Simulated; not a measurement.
## Abstraction of Cl: GeH2Cl2 + CHBrF → GeH2Cl + CHBrClF

Species: GeH2Cl2 (dichlorogermane) `[Cl][GeH2][Cl]`, singlet; CHBrF `F[CH]Br`, doublet; GeH2Cl `[Cl][GeH2]`, doublet; CHBrClF (bromochlorofluoromethane) `FC(Cl)Br`, singlet. A radical takes Cl: the energy is the difference in strength between the Ge–Cl bond broken and the C–Cl bond made.

Shapes, held fixed at every level: PBE0-D4/def2-TZVP. Programs: an electronic-structure code. The zero-point and thermal change to 298 K, harmonic and unscaled (PBE0-D4/def2-TZVP), is +1.3 kJ/mol.

```csv
level,kind,ΔH(298 K) (kJ/mol),less CCSD(T)/def2-TZVPP
HF/def2-SVP,Hartree–Fock,+110.9,+37.1
wB97M-V/def2-TZVPP,range-separated hybrid,+63.7,-10.1
B2PLYP/def2-TZVPP,double hybrid,+73.2,-0.6
MP2/def2-SVP,perturbation theory,+69.3,-4.5
CCSD/def2-SVP,coupled cluster or CI,+77.3,+3.5
CCSD/def2-TZVPP,coupled cluster or CI,+78.4,+4.6
CCSD(T)/def2-TZVPP,coupled cluster or CI,+73.8,0.0
```

The highest level, CCSD(T)/def2-TZVPP, gives ΔH(298 K) = +73.8 kJ/mol; the levels span +63.7 to +110.9. The column of differences is taken from that level and isn't an error. No measured value is set beside it here. Open shells run unrestricted unless RO is named. Relativity is left out for Br, Ge unless named. Correlated rows may include outer-core shells of Br, Ge, which these sets cover unevenly.

Cost: 20 timed runs behind this (inputs of 4 to 5 atoms) took 1.1 to 66 s of wall time each (median 8.3 s), on 2 threads (processor not recorded). For example: CCSD(T)/def2-SVP single point (4 runs), 1.1 to 3.8 s each; PBE0-D4/def2-TZVP vibrational analysis (4 runs), 29 to 66 s each. This isn't a like-for-like benchmark. The program was a development build.
